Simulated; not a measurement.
Species: CH3O2, SMILES `OC=[OH+]` (charge 1, multiplicity 1).

Give a relaxed geometry from PBE0-D4/def2-TZVP.

One answer among several that fit: the end point of this relaxation (other conformers can exist; outside a Z-matrix the atoms follow the SMILES, hydrogens last).
Z-matrix (Å, degrees):
```
C
O 1 1.2628
O 1 1.2628 2 128.27
H 2 0.9757 1 118.09 3 0.02
H 3 0.9757 1 118.09 2 -0.02
H 1 1.0896 2 115.87 4 -179.99
```
